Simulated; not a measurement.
A set of 12 reactions (substitution), with CCSD(T)/CBS values in kJ/mol:

| reaction | ΔE |
| --- | --- |
| `Cc1ccon1` + `C=C(O)C=N` → `C=C(C=N)OC` + `c1cnoc1` | 98.2 |
| `S=CS` + CH₃OH → `COC=S` + H₂S | 2.0 |
| `CC(C)CC(C)C` + `[NH2][InH][Cl]` → `CC(C)[NH][InH][Cl]` + `CC(C)C` | 19.7 |
| `BNC(O)F` + H₂Te → `OC(F)[TeH]` + `BN` | 11.8 |
| `CC(C)[O][GaH][Cl]` + `[NH2][Al]([F])[F]` → `CC(C)[NH][Al]([F])[F]` + `[OH][GaH][Cl]` | -4.9 |
| `C[C]1(C)[O][AlH]1` + `NC(O)(F)F` → `COC(N)(F)F` + `C[CH]1[O][AlH]1` | 60.9 |
| `C[O][W](=[O])([OH])([Cl])[Cl]` + `COB(O)F` → `COB(F)OC` + `[O]=[W]([OH])([OH])([Cl])[Cl]` | 20.9 |
| `C[SiH](F)Cl` + `OC(F)[TeH]` → `COC(F)[TeH]` + `F[SiH2]Cl` | 106.0 |
| `CBCBr` + H–F → `CBCF` + HBr | 59.0 |
| `CCCC(C)CC` + `O=CO` → `CCOC=O` + `CCCCC` | 35.0 |
| `CCCO[SiH3]` + `C=CC(=O)O` → `C=CC(=O)OCC` + `CO[SiH3]` | 42.8 |
| `[CH3][GaH][CH]=O` + `CNC(C)=O` → `CC(=O)N(C)C` + `O=[CH][GaH2]` | 68.3 |

Calculated with an electronic-structure code (gas phase, PBE0-D4/def2-TZVP geometries, no zero-point term in ΔE). CCSD(T)/CBS is the MP2 limit (def2-TZVPP, def2-QZVPP) plus CCSD(T) − MP2 in def2-TZVPP, frozen cores. This one scheme is used for every species. DFT in def2-TZVPP. B3LYP here is the variant with VWN-RPA as its local correlation; programs differ in this. def2 core potentials past Kr. For Br, Ga, In, Te, W outer-core shells are correlated without core-valence functions, which leaves a few kJ/mol of doubt a bond. Scalar relativity is left out up to krypton. One conformer a species, not always the lowest. Close contacts that the SMILES don't draw, and that count in the energies: Br···B 2.47 Å in `CBCBr`.

**Question.** Give the mean, mean absolute and largest difference (level minus CCSD(T)/CBS, kJ/mol) for: PBE-D4, PBE0-D4, B3LYP-D4, ωB97X-V, ωB97M-V, B2PLYP, PBE, r2SCAN, B3LYP, CCSD/def2-TZVPP, CCSD(T)/def2-TZVPP, HF/def2-QZVPP, SCS-MP2/def2-QZVPP, CCSD/CBS(def2). (An estimate is asked.)

**Answer.** The program gave:
| level | mean | mean absolute | largest |
| --- | --- | --- | --- |
| PBE-D4 | -1.9 | 4.2 | -10.4 |
| PBE0-D4 | -0.4 | 3.2 | -10.0 |
| B3LYP-D4 | -4.6 | 5.2 | -18.6 |
| ωB97X-V | -4.7 | 6.6 | -22.0 |
| ωB97M-V | -2.4 | 4.3 | -16.3 |
| B2PLYP | -3.5 | 3.9 | -15.2 |
| PBE | -3.1 | 5.4 | -15.8 |
| r2SCAN | -2.4 | 4.8 | -16.1 |
| B3LYP | -6.4 | 6.6 | -27.7 |
| CCSD/def2-TZVPP | -1.7 | 3.9 | 11.9 |
| CCSD(T)/def2-TZVPP | -1.1 | 2.8 | 7.9 |
| HF/def2-QZVPP | -8.4 | 13.2 | -38.5 |
| SCS-MP2/def2-QZVPP | -0.7 | 1.1 | -3.9 |
| CCSD/CBS(def2) | -0.6 | 1.8 | -5.9 |

The largest T1 diagnostic in the set is 0.021, for `C[O][W](=[O])([OH])([Cl])[Cl]` (customary mark 0.02).

CCSD(T)/CBS is a level of theory with its own doubt, and the functionals carry their triple-zeta basis error, so these figures describe this set and don't rank the functionals.

Wall-clock times of runs on species here (2 to 23 atoms): PBE-D4/def2-TZVPP single point (47 runs), 0.2 to 9.5 s each on 2 to 4 threads, plus one NVIDIA H100 GPU for 9 of the runs; B97M-V/def2-TZVPP single point (36 runs), 0.45 to 16 s each on 2 to 4 threads, plus one NVIDIA H100 GPU for 5 of the runs; MP2/def2-QZVPP single point (39 runs), 3.6 to 40 s each on 2 to 4 threads, plus one NVIDIA H100 GPU for 10 of the runs; PBE0-D4/def2-TZVP vibrational analysis (32 runs), 1.2 s to 5.4 min each on 2 to 4 threads, plus one NVIDIA H100 GPU for one of the runs. They ran on various AMD EPYC, Arm Neoverse and Intel Xeon processors (where recorded). Some hosts and some GPUs were shared, and the program was a development build.
